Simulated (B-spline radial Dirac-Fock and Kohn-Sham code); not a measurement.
**Diagram lines of Rn¹⁸⁺**

System: Rn¹⁸⁺, 1s2 2s2 2p6 3s2 3p6 3d10 4s2 4p6 4d10 4f14 5s2 5p6.

Level of theory: relaxed Dirac-Fock hole states (ΔSCF) with Breit and QED corrections and a finite nucleus; an atomic code on a B-spline grid. A line energy is the difference of two single-hole energies; the list is a selection of electric-dipole transitions between resolved j subshells. Correlation and solid-state effects are left out.

```
 line  energy (eV)  wavelength (Å)
 K-O3      98328.4         0.12609
 K-O2      98288.6         0.12614
 K-N3      97614.6         0.12701
 K-N2      97456.1         0.12722
 K-M3      94864.6         0.13070
 K-M2      94242.7         0.13156
 K-L3      83781.6         0.14798
 K-L2      81062.2         0.15295
L1-O3      17990.4         0.68917
L1-O2      17950.6         0.69070
L1-N3      17276.6         0.71764
L2-O1      17165.6         0.72228
```

Values without a named source are computed, but for edge energies of neutral atoms, which are taken from tables.
